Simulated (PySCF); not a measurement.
Species: C6H12F (doublet state).
Numbering: `[CH3:1][CH2:2][C@@H:3]([CH3:4])[CH:5][CH2:6][F:7]` (hydrogens: H8, H9, H10 on C1; H11, H12 on C2; H13 on C3; H14, H15, H16 on C4; H17 on C5; H18, H19 on C6)

Structure used (GFN2-xTB), in Å, numbered top down from 1:
```
atom  x, y, z in Å
C1    -1.2651   -1.5535   -0.3679
C2    -1.3786   -0.1022    0.0769
C3    -0.0362    0.6585   -0.0582
C4    -0.2643    2.1409    0.2693
C5     0.9862    0.0798    0.8376
C6     2.0979   -0.7594    0.3681
F7     2.0512   -2.0398    0.9311
H8    -0.5436   -2.0876    0.2449
H9    -0.9465   -1.6128   -1.4067
H10   -2.2278   -2.0518   -0.2774
H11   -2.1280    0.4106   -0.5299
H12   -1.7020   -0.0614    1.1184
H13    0.2975    0.5710   -1.0981
H14   -1.0139    2.5631   -0.3956
H15   -0.6079    2.2523    1.2946
H16    0.6599    2.7012    0.1514
H17    0.8498    0.1727    1.9025
H18    3.0792   -0.3666    0.6779
H19    2.0826   -0.9056   -0.7162
```

The hyperfine couplings belong to this conformer and change with its torsions.

Theory: UKS B3LYP, pcH-1 on C F H, non-relativistic, mean-field spin-orbit, GIAO (PySCF 2.14.0). Isolated species at its GFN2-xTB geometry (one conformer only). A GFN2-xTB geometry isn't a minimum of the functional, and hyperfine couplings can be far from their values at a DFT geometry. Stability of the SCF solution: not tested.

Question: Break the g tensor into its mass correction, gauge correction and orbital-Zeeman/spin–orbit terms.

Answer: 
```
                    Δg (ppm)     1     2     3
relativistic mass correction  -162  -162  -162
            gauge correction    42    26    41
   orbital Zeeman/spin–orbit  -276    14   449
                       total  -396  -121   328
```

So g = 2.00192, 2.00220, 2.00265 and g_iso = 2.00226; the tensor is rhombic: the two nearest values differ by 38 % of g3 − g1. Axes: g3 points within 13° of the C5–C6 bond.

Question: What are the electron Larmor frequencies g μB B/h along the three axes at 1200 mT?

Answer: 33.6233, 33.6279, 33.6354 GHz for g1, g2 and g3, a range of 12.2 MHz.

Question: At 34.173 GHz, how far is the centre of the isotropic spectrum from where a free electron (g = 2.002319) resonates?

Answer: B = hν/(g μB) with μB/h = 13.99624 MHz/mT gives 1219.38 mT for the free electron and 1219.42 mT at g_iso, 0.04 mT higher.

Question: Average each term over the three axes. Which is largest in size?

Answer: The mass correction -162, the orbital-Zeeman/spin–orbit term 63 and the gauge correction 36 ppm, for a total of -63 ppm. The mass correction is the largest in size. The mass correction is the same along every axis, so the anisotropy comes from the other two: their spans along these axes are 15 (gauge) and 725 ppm (orbital Zeeman/spin–orbit).

Question: In a frozen sample, at which fields do the three g values resonate at 9.5, 34, 94 and 263 GHz (hyperfine left aside), and which band first spreads them over more than twice a line width of 0.5 mT?

Answer: 
```json
{"band": "X", "GHz": "9.5", "B(g3) mT": "338.93", "B(g2) mT": "339.00", "B(g1) mT": "339.05", "spread mT": "0.12"}
{"band": "Q", "GHz": "34.0", "B(g3) mT": "1213.01", "B(g2) mT": "1213.28", "B(g1) mT": "1213.44", "spread mT": "0.44"}
{"band": "W", "GHz": "94.0", "B(g3) mT": "3353.60", "B(g2) mT": "3354.36", "B(g1) mT": "3354.82", "spread mT": "1.21"}
{"band": "J", "GHz": "263.0", "B(g3) mT": "9382.96", "B(g2) mT": "9385.06", "B(g1) mT": "9386.35", "spread mT": "3.39"}
```

The spread grows in proportion to the frequency. W band is the first where it exceeds 1.0 mT.

Largest spin populations (Mulliken): C5 (+1.01) and C3 (-0.08). No atom but C5 exceeds +0.15. The positive populations add up to 1.17 and the negative ones to -0.17, together 2S = 1. The angles at C5 add up to 359.6°, so it is planar; its axial dipolar tensor and the negative coupling of its proton fit spin in a p orbital normal to that plane.

The HOMO–LUMO gaps are 7.00 eV among the α and 6.77 eV among the β orbitals.

Hardware: Arm Neoverse V2, one thread, shared host with 96 logical CPUs at a one-minute load of 50. Cost: 68 s wall (with the writing of density and orbital grids), 1.0 GiB resident at most.
